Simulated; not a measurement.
Basis sets compared for OsCO octafluoroporphyrin (C₂₁H₄F₈N₄OOs). Charge 0, multiplicity 1. Geometry r2SCAN-D4/def2-SVP. The program on 4 threads of AMD EPYC 7R13 on a shared host and a share (37 GiB) of an NVIDIA H100 80GB HBM3; times are rough, and most runs start from earlier orbitals.

```
atom    x (Å)    y (Å)    z (Å)
  F1   2.4097  -3.0397   3.8808
  C2   1.5623  -2.7545   2.9049
  C3   0.6208  -3.5587   2.3276
  F4   0.3264  -4.8193   2.6032
  C5  -0.0294  -2.7875   1.2970
  C6  -1.0405  -3.2570   0.4628
  C7  -1.6403  -2.5377  -0.5676
  N8  -1.3582  -1.2360  -0.9195
  C9  -2.1546  -0.9101  -1.9954
 C10  -2.1685   0.3103  -2.6655
 C11  -1.3552   1.4028  -2.3764
 N12  -0.4203   1.4738  -1.3671
 C13   0.1770   2.7134  -1.4347
 C14   1.1887   3.1826  -0.6011
 C15   1.7884   2.4633   0.4294
 N16   1.4679   1.1808   0.8170
 C17   2.3036   0.8354   1.8564
 C18   2.3183  -0.3854   2.5257
 C19   1.5038  -1.4774   2.2377
 N20   0.5297  -1.5288   1.2648
 C21   3.1861   1.9426   2.1308
 F22   4.1244   1.9252   3.0641
 C23   2.8699   2.9419   1.2547
 F24   3.4248   4.1364   1.1251
 C25  -0.4024   3.4493  -2.5313
 F26  -0.0334   4.6726  -2.8764
 C27  -1.3432   2.6448  -3.1093
 F28  -2.1155   2.8924  -4.1552
 C29  -2.9660  -2.0527  -2.3359
 F30  -3.8288  -2.0729  -3.3394
 C31  -2.6504  -3.0518  -1.4592
 F32  -3.1302  -4.2838  -1.3995
 H33  -1.3758  -4.2864   0.6146
 H34  -2.8612   0.4115  -3.5051
 H35   1.5597   4.1941  -0.7860
 H36   3.0474  -0.5047   3.3315
Os37  -0.0892   0.0444   0.0829
 C38  -1.3226   0.6625   1.2331
 O39  -2.1232   1.0641   1.9806
```

In the def2 sets Os takes a core potential; there is no spin–orbit coupling. Single mean-field runs in def2-SVP, def2-TZVP are fitted with def2-universal-jkfit. The restricted singlet is unstable towards broken spin symmetry in Hartree–Fock (as tested in another run); at PBE-D4/def2-TZVP, PBE0-D4/def2-SVP, PBE0-D4/def2-TZVP this wasn't settled.

Binding counts from free atoms (F doublet, C triplet, N quartet, H doublet, Os quintet, O triplet) in the same basis, without a counterpoise term.

```csv
level,functions,energy (Eh),HOMO (eV),LUMO (eV),binding per atom (eV),wall time
PBE-D4/def2-SVP,528,-1983.1508,-5.33,-3.47,6.07,4.7 s
PBE0-D4/def2-SVP,528,-1983.0674,-6.59,-3.15,5.80,5 s
```

Problem. Estimate the rows for PBE-D4/def2-TZVP (with forces), PBE0-D4/def2-TZVP (with forces).

Solution. 
| level | functions | energy (Eh) | HOMO (eV) | LUMO (eV) | binding per atom (eV) | wall time |
| --- | --- | --- | --- | --- | --- | --- |
| PBE-D4/def2-TZVP (with forces) | 1118 | -1985.2940 | -5.38 | -3.59 | 5.93 | 10 s |
| PBE0-D4/def2-TZVP (with forces) | 1118 | -1985.2121 | -6.58 | -3.18 | 5.68 | 10 s |
